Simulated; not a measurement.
Values are calculated unless marked as measured or tabulated.
Bi IV, configuration [Hg].

Level of theory: Dirac Kohn-Sham, LDA (Slater exchange, VWN5 correlation), spin-unpolarised, spherical densities, finite nucleus; Fermi nuclear charge, rms radius 5.5211 fm (a radial shooting solver on a logarithmic mesh with Libxc functionals).

Energy parts (hartree):
| part | energy |
|---|---|
| total | -21561.6358 |
| kinetic | 25176.9187 |
| electron-nucleus | -54565.0414 |
| Hartree | 8212.6156 |
| exchange-correlation | -386.1287 |

Orbitals (lengths in bohr, moments of r in powers of bohr; r(max) is where P^2 peaks):
| orbital | occ. | eigenvalue (hartree) | <r^4> | r(max) | small-component weight |
|---|---|---|---|---|---|
| 1s1/2 | 2 | -3322.494 | 3.340e-07 | 0.009669 | 1.00e-01 |
| 2s1/2 | 2 | -597.3930 | 0.00004760 | 0.05647 | 2.32e-02 |
| 2p1/2 | 2 | -574.4753 | 0.00002793 | 0.04119 | 2.33e-02 |
| 2p3/2 | 4 | -489.3281 | 0.00004568 | 0.04903 | 2.05e-02 |
| 3s1/2 | 2 | -144.9630 | 0.001716 | 0.1589 | 7.82e-03 |
| 3p1/2 | 2 | -134.5120 | 0.001480 | 0.1478 | 7.78e-03 |
| 3p3/2 | 4 | -115.4519 | 0.002125 | 0.1637 | 6.94e-03 |
| 3d3/2 | 4 | -98.14867 | 0.001387 | 0.1268 | 6.83e-03 |
| 3d5/2 | 6 | -94.10378 | 0.001544 | 0.1312 | 6.61e-03 |
| 4s1/2 | 2 | -34.03941 | 0.03731 | 0.3566 | 2.71e-03 |
| 4p1/2 | 2 | -29.48310 | 0.03912 | 0.3537 | 2.62e-03 |
| 4p3/2 | 4 | -24.77629 | 0.05527 | 0.3858 | 2.29e-03 |
| 4d3/2 | 4 | -17.32047 | 0.06301 | 0.3763 | 2.09e-03 |
| 4d5/2 | 6 | -16.44162 | 0.06977 | 0.3860 | 2.01e-03 |
| 4f5/2 | 6 | -6.75422 | 0.1013 | 0.3393 | 1.65e-03 |
| 4f7/2 | 8 | -6.55223 | 0.1071 | 0.3438 | 1.62e-03 |
| 5s1/2 | 2 | -6.82001 | 0.8586 | 0.7710 | 7.51e-04 |
| 5p1/2 | 2 | -5.23129 | 1.142 | 0.8058 | 6.63e-04 |
| 5p3/2 | 4 | -4.31527 | 1.692 | 0.8825 | 5.58e-04 |
| 5d3/2 | 4 | -2.08986 | 4.446 | 1.015 | 3.70e-04 |
| 5d5/2 | 6 | -1.97684 | 5.094 | 1.046 | 3.48e-04 |
| 6s1/2 | 2 | -1.48583 | 29.31 | 1.813 | 1.40e-04 |

The highest occupied level is 6s1/2 at -40.431 eV. The electron density at the nucleus is 2.957e+06 e/bohr^3. The density falls to 0.001 e/bohr^3 at r = 3.45 bohr. Summed over all electrons, <r^2> = 41.13 bohr^2, which gives a Langevin (diamagnetic) susceptibility term of -32.6 x 10^-6 cm^3/mol. For comparison, the ionisation energy in NIST's Atomic Spectra Database is 45.4 eV (measured). In exact Kohn-Sham theory the highest level is minus the ionisation energy, but local and semilocal functionals leave it too shallow, through self-interaction and a potential that decays too fast; potentials with the right tail come closer.

Cost: the calculation behind this took 0.12 s of wall time on one thread (processor not recorded).
